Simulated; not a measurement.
The radon ion Rn2+, configuration [Xe] 4f14 5d9 6s2 6p4 5f1 (not the ground configuration). All-electron calculation, Dirac Kohn-Sham, B86b exchange with PBE correlation, spin-unpolarised, spherical densities, point nucleus; open shells fill j = l - 1/2 first. Program: a radial shooting solver on a logarithmic mesh with Libxc functionals.

Radial electron density D(r) = 4 pi r^2 rho(r):

r (bohr),D(r) (e/bohr)
0.002789,59.02
0.003247,69.08
0.00381,80.41
0.004436,91.49
0.005205,102.9
0.00606,112.7
0.007111,121.2
0.008279,126.7
0.009715,129.0
0.01131,127.9
0.01327,123.9
0.01545,118.8
0.01813,114.5
0.02111,114.0
0.02477,119.5
0.02884,130.5
0.03384,145.5
0.0394,158.1
0.04623,163.6
0.05382,158.7
0.06316,145.6
0.07353,133.6
0.08629,131.1
0.1005,140.4
0.1179,153.4
0.1372,154.5
0.161,136.4
0.1875,110.2
0.22,92.71
0.2561,94.88
0.3006,105.9
0.3499,106.0
0.4106,87.87
0.478,62.89
0.561,42.89
0.6531,34.04
0.7664,30.04
0.8922,25.57
1.047,19.12
1.219,13.37
1.43,9.251
1.665,6.886
1.954,5.063
2.275,3.483
2.67,2.036
3.108,1.055
3.647,0.4653
4.246,0.2032
4.982,0.08711
5.8,0.03966
6.807,0.01596
7.924,0.005597
9.299,0.001409
10.83,0.0002744

D(r) has 4 maxima, at r = 0.00995, 0.0462, 0.129, 0.326 bohr, and minima at 0.0200, 0.0822, 0.233 bohr, inside which lie 2.06, 11.00, 30.17 electrons.

Run time: the run behind this took 0.29 s of wall time on one thread (processor not recorded).
